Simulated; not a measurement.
Consider the ligand exchange at the Si–C bond: `S[SiH2]C[SeH]` + `CNC` → `CN(C)[SiH2]S` + `C[SeH]`.

Computed with an electronic-structure code on PBE0-D4/def2-TZVP structures; ΔE is electronic, products minus reactants. CBS: MP2 limit from def2 TZ/QZ plus the TZ coupled-cluster correction, frozen cores. DFT in def2-TZVPP. B3LYP here is the variant with VWN-RPA as its local correlation; programs differ in this. For Se outer-core shells are correlated without core-valence functions, which leaves a few kJ/mol of doubt a bond. Scalar relativity is left out up to krypton. Each species was taken in one conformer, which may not be the lowest.

```json
{"level": "PBE-D4", "ΔE (kcal/mol)": "-13.9", "difference from CCSD(T)/CBS": "0.6"}
{"level": "r2SCAN-D4", "ΔE (kcal/mol)": "-14.9", "difference from CCSD(T)/CBS": "-0.4"}
{"level": "PBE0-D4", "ΔE (kcal/mol)": "-14.2", "difference from CCSD(T)/CBS": "0.3"}
{"level": "B3LYP-D4", "ΔE (kcal/mol)": "-15.7", "difference from CCSD(T)/CBS": "-1.2"}
{"level": "ωB97X-V", "ΔE (kcal/mol)": "-14.9", "difference from CCSD(T)/CBS": "-0.4"}
{"level": "ωB97M-V", "ΔE (kcal/mol)": "-14.9", "difference from CCSD(T)/CBS": "-0.4"}
{"level": "B2PLYP", "ΔE (kcal/mol)": "-15.2", "difference from CCSD(T)/CBS": "-0.7"}
{"level": "PBE", "ΔE (kcal/mol)": "-13.3", "difference from CCSD(T)/CBS": "1.2"}
{"level": "r2SCAN", "ΔE (kcal/mol)": "-14.7", "difference from CCSD(T)/CBS": "-0.2"}
{"level": "PBE0", "ΔE (kcal/mol)": "-13.6", "difference from CCSD(T)/CBS": "0.9"}
{"level": "B3LYP", "ΔE (kcal/mol)": "-14.8", "difference from CCSD(T)/CBS": "-0.3"}
{"level": "HF/def2-TZVPP", "ΔE (kcal/mol)": "-15.5", "difference from CCSD(T)/CBS": "-1.0"}
{"level": "MP2/def2-TZVPP", "ΔE (kcal/mol)": "-15.4", "difference from CCSD(T)/CBS": "-0.9"}
{"level": "SCS-MP2/def2-TZVPP", "ΔE (kcal/mol)": "-15.4", "difference from CCSD(T)/CBS": "-0.9"}
{"level": "CCSD/def2-TZVPP", "ΔE (kcal/mol)": "-14.9", "difference from CCSD(T)/CBS": "-0.4"}
{"level": "CCSD(T)/def2-TZVPP", "ΔE (kcal/mol)": "-14.9", "difference from CCSD(T)/CBS": "-0.4"}
{"level": "HF/def2-QZVPP", "ΔE (kcal/mol)": "-15.7", "difference from CCSD(T)/CBS": "-1.2"}
{"level": "MP2/def2-QZVPP", "ΔE (kcal/mol)": "-15.2", "difference from CCSD(T)/CBS": "-0.7"}
{"level": "SCS-MP2/def2-QZVPP", "ΔE (kcal/mol)": "-15.3", "difference from CCSD(T)/CBS": "-0.8"}
{"level": "HF/CBS(def2)", "ΔE (kcal/mol)": "-15.7", "difference from CCSD(T)/CBS": "-1.2"}
{"level": "MP2/CBS(def2)", "ΔE (kcal/mol)": "-15.0", "difference from CCSD(T)/CBS": "-0.5"}
{"level": "CCSD/CBS(def2)", "ΔE (kcal/mol)": "-14.5", "difference from CCSD(T)/CBS": "0.0"}
{"level": "CCSD(T)/CBS", "ΔE (kcal/mol)": "-14.5", "difference from CCSD(T)/CBS": "0"}
```

Largest T1 diagnostic among the species: 0.011.

The D4 term adds −0.9 kcal/mol with B3LYP and −0.6 kcal/mol with PBE0; it sums over pairs of atoms, weighted by their polarisabilities, and B3LYP, whose exchange is more repulsive, gets the larger term.

CCSD(T)/CBS has its own doubt, a few kJ/mol and more with outer-core shells, so smaller differences from it don't rank the levels.

Wall times of runs on species here (6 to 14 atoms): PBE-D4/def2-TZVPP single point (4 runs), 1.6 to 3.2 s each on 2 to 4 threads; B3LYP-D4/def2-TZVPP single point (4 runs), 2 to 6.5 s each on 2 to 4 threads; B97M-V/def2-TZVPP single point (2 runs), 5.5 to 6.5 s each on 2 threads; wB97M-V/def2-TZVPP single point (4 runs), 6 to 16 s each on 2 to 4 threads; PBE0-D4/def2-TZVP relaxation (4 runs), 9.5 to 69 s each on 2 to 4 threads; CCSD(T)/def2-TZVPP single point (4 runs), 17 s to 14 min each on 2 to 4 threads. They ran on Arm Neoverse V1 or Arm Neoverse V2 (where recorded). Some hosts were shared, so the times are rough. The program was a development build.
